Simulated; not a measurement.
All-electron atom: Ts I in [Rn] 5f14 6d10 7s2 7p5 (a chosen configuration; the ground configuration is not known). All-electron calculation, scalar-relativistic Kohn-Sham, r2SCAN, spin-unpolarised, spherical densities, finite nucleus; meta-GGA in the generalised Kohn-Sham scheme; Fermi nuclear charge, rms radius 6.13 fm (estimated from 0.836 A^(1/3) + 0.57 fm); hard spherical wall at 1.5 bohr. Program: a radial shooting solver on a logarithmic mesh with Libxc functionals.

Normalised radial functions P(r) = r R(r), r in bohr:

```
   r/bohr * 6f, o 7p (the largest magnitude, 1.33, reaches the edge; | marks zero, & curves that meet)
 0.001059                             &
 0.001213                             &
 0.001379                             &
 0.001567                             &
 0.001781                             *o
 0.002024                             *o
 0.002301                             *o
 0.002636                             *o
 0.002996                             *o
 0.003405                             *o
  0.00387                             * o
 0.004398                             * o
 0.005039                             * o
 0.005727                             *  o
 0.006509                             *  o
 0.007398                             *   o
 0.008408                             *   o
 0.009633                             *    o
  0.01095                             *     o
  0.01244                             *     o
  0.01414                             *      o
  0.01607                             *      o
  0.01842                             *       o
  0.02093                             *       o
  0.02379                             *       o
  0.02704                             *      o
  0.03073                             |*    o
  0.03493                             |*  o
  0.04001                             |&
  0.04548                           o | *
  0.05169                        o    |  *
  0.05875                      o      |   *
  0.06677                   o         |    *
  0.07649                   o         |     *
  0.08694                   o         |       *
  0.09881                      o      |         *
   0.1123                          o  |           *
   0.1276                             |  o         *
   0.1462                             |        o    *
   0.1662                             |            o*
   0.1889                             |           * o
   0.2147                             |        * o
    0.244                             |   *o
   0.2796                        o  * |
   0.3177                o    *       |
   0.3611          o    *             |
   0.4104          *o                 |
   0.4665         *         o         |
   0.5302           *                 | o
   0.6074                *            |               o
   0.6904                         *   |                       o
   0.7846                             |      *               o
   0.8918                             |         o      *
    1.014                    o        |                        *
    1.161   o                         |                          *
     1.32     o                       |                 *
      1.5                             &
```

6f (empty): eigenvalue 292.07 eV, 2 radial nodes at r = 0.269, 0.725 bohr, <r> = 0.918 bohr, 90 % of the charge inside 1.27 bohr. 7p: eigenvalue 432.09 eV, 5 radial nodes at r = 0.0424, 0.119, 0.261, 0.519, 0.956 bohr, <r> = 0.913 bohr, 90 % of the charge inside 1.32 bohr.

The calculation behind this took 0.18 s (wall time) on one thread (processor not recorded).
